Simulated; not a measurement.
Excited configurations of the einsteinium ion Es+: one electron is placed in a higher orbital outside [Rn] 5f11. The ground configuration is [Rn] 5f11 7s1. Calculated with a radial shooting solver on a logarithmic mesh with Libxc functionals: scalar-relativistic Kohn-Sham, r2SCAN, spin-polarised, spherical densities, finite nucleus; open shells are filled with parallel spins first (spin-orbit coupling, left out, can overturn this in heavy ions); meta-GGA in the generalised Kohn-Sham scheme; Fermi nuclear charge, rms radius 5.85 fm (estimated from 0.836 A^(1/3) + 0.57 fm). Excitation = E - E(ground); binding = E(ion) - E, where the ion is the core of charge +2; n* = 2/sqrt(2 binding) in atomic units, and the quantum defect is n - n*.

| outer orbital | excitation (eV) | binding (eV) | quantum defect | eigenvalue (eV) | <r> (bohr) |
|---|---|---|---|---|---|
| 6d | 3.195 | 9.218 | 3.570 | -5.909 | 3.094 |
| 6f | 9.002 | 3.411 | 2.006 | -2.437 | 8.934 |
| 7p | 4.386 | 8.028 | 4.396 | -6.283 | 4.872 |
| 7d | 7.901 | 4.513 | 3.527 | -3.400 | 7.854 |

The Delta-SCF ionisation energy is 12.414 eV (NIST Atomic Spectra Database: 12.2 eV, semi-empirical). Self-interaction in the functional shifts the binding energies and quantum defects, so they are the method's values and not measured ones. Open shells are spherical and high-spin; term and fine-structure splittings are not resolved. Spin-orbit splitting is averaged out at the scalar-relativistic level.

Time and hardware: 6 timed runs behind this took 0.35 to 0.51 s of wall time each (median 0.37 s), on one thread (processor not recorded).
